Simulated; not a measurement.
Energy profile

The step: C₂H₄BrCl (ClCCBr) → C₂H₃Cl (C=CCl) + HBr; bonds formed: Br1–H8; bonds broken: Br1–C2, C5–H8 (atoms numbered as in the saddle structure below).

Br1  (-2.354, 0.355, -0.344)
C2  (0.044, -0.784, -0.117)
H3  (-0.388, -1.451, 0.618)
H4  (0.001, -1.075, -1.158)
C5  (0.681, 0.380, 0.294)
Cl6  (1.619, 1.311, -0.821)
H7  (0.946, 0.521, 1.336)
H8  (-0.550, 0.743, 0.191)
(Å)

Electronic energies by CCSD(T) at an estimated basis limit (MP2 extrapolated from triple and quadruple zeta, plus CCSD(T) − MP2 in triple zeta), on PBE0-D4/def2-TZVP structures; C2H4BrCl, closed shell; no counterpoise correction. Program: an electronic-structure code. Basis: def2-TZVPP and def2-QZVPP. Cores are frozen in the correlated methods. Filled d shells of the heavier atoms are correlated. The def2 sets are not built for correlating such inner shells, so the correlated values are less sure here. Extrapolation: Hartree–Fock as exp(−7.88 √X), correlation as X^−2.97.

(1) Give the profile in eV, counted from the start structure. (Judge from chemistry; the value comes from the calculation.)

T1 diagnostic: at most 0.021.

Results:

(1) By the calculation:
```csv
point,eV
start structure,0.000
saddle,2.791
end structure,0.811
"separated: HBr (Br1, H8; singlet) + C2H3Cl (linked as [CH2][CH][Cl]; C2, H3, H4, C5, Cl6, H7; singlet)",0.906
```

For scale, one of the runs: CCSD(T)/def2-TZVPP, 208 basis functions, launched by `dft run in.yaml --threads 4 --pin off --events-out ev --progress --plain --max-ram 9574MiB`. Time: 94 s of wall clock on 4 CPU threads of a Oxide Virtual Turin-like; the host was shared. Peak host memory: 2.8 GiB.
